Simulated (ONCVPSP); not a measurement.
# Logarithmic derivatives: O (Z = 8), ONCV

```
Element                 : O
Generator               : ONCVPSP 4.0.1
Type                    : optimised norm-conserving Vanderbilt (ONCV)
Functional              : Wu-Cohen
Relativity              : scalar-relativistic
Frozen core             : [He]
Valence charge          : 6
Reference configuration : 2s2 2p3.75 (charge +0.25)
Partial waves           : 2s: rc 0.80 bohr, ncon 5, nbas 9, qcut 9.2 1/bohr, 2 projectors, debl 0.75 Ha; 2p: rc 1.05 bohr, ncon 5, nbas 8, qcut 8.1 1/bohr, 2 projectors, debl 1.8 Ha; d scattering state at 0.31 Ha: rc 0.80 bohr, ncon 4, nbas 9, qcut 13.5 1/bohr, 3 projectors, debl 1.2 Ha
Local potential         : polynomial inside 0.65 bohr (lpopt 5, dvloc0 2 Ha)
Core correction         : Teter function, fcfact 3.5, rcfact 1.3
```

In the s channel the program set the typed energies aside and used -1.008, 0.250 Ha.

The phase is arctan(r·R′/R) of the radial function R(r), unwrapped; energies in Ha, scanned from -3 to 5 Ha. A pole is an energy at which the radial function vanishes at the test radius. The pseudo phase is shifted by a multiple of π to meet the all-electron one at the reference energy, and phase errors are pseudo minus all-electron; the curves can meet again beyond the range given. Levels narrower than the energy grid can be missing from the lists of poles.

```
channel  radius (bohr)  reference energy (Ha)  poles, all-electron  poles, pseudo  unbroken range about the reference energy with phases within 0.05 rad  phase error 1 Ha above the reference energy (rad)
      s           0.81                  -1.01                 none           none                                                        the whole range                                             +0.000
      p           1.06                  -0.46                 2.04           2.04                                                        the whole range                                             -0.000
      d           0.81                   0.31                 none           none                                                        the whole range                                             -0.000
```

Phases in the d channel:

| E (Ha) | all-electron | pseudo |
| --- | --- | --- |
| -2.98 | 1.056 | 1.056 |
| -2.76 | 1.045 | 1.045 |
| -2.54 | 1.033 | 1.033 |
| -2.32 | 1.020 | 1.020 |
| -2.10 | 1.007 | 1.006 |
| -1.88 | 0.992 | 0.992 |
| -1.66 | 0.977 | 0.977 |
| -1.44 | 0.961 | 0.961 |
| -1.22 | 0.944 | 0.944 |
| -1.00 | 0.926 | 0.926 |
| -0.78 | 0.907 | 0.907 |
| -0.56 | 0.887 | 0.886 |
| -0.34 | 0.865 | 0.865 |
| -0.12 | 0.841 | 0.841 |
| 0.10 | 0.816 | 0.816 |
| 0.32 | 0.789 | 0.789 |
| 0.54 | 0.761 | 0.760 |
| 0.76 | 0.730 | 0.729 |
| 0.98 | 0.696 | 0.696 |
| 1.20 | 0.660 | 0.660 |
| 1.42 | 0.622 | 0.621 |
| 1.64 | 0.580 | 0.580 |
| 1.86 | 0.535 | 0.535 |
| 2.08 | 0.487 | 0.486 |
| 2.30 | 0.435 | 0.435 |
| 2.52 | 0.380 | 0.379 |
| 2.74 | 0.321 | 0.320 |
| 2.96 | 0.258 | 0.258 |
| 3.18 | 0.192 | 0.192 |
| 3.40 | 0.123 | 0.122 |
| 3.62 | 0.051 | 0.051 |
| 3.84 | -0.022 | -0.023 |
| 4.06 | -0.098 | -0.098 |
| 4.28 | -0.173 | -0.174 |
| 4.50 | -0.248 | -0.249 |
| 4.72 | -0.323 | -0.324 |
| 4.94 | -0.395 | -0.396 |

Run time: the ONCVPSP run behind this took 9.6 s of wall time on one thread (processor not recorded).
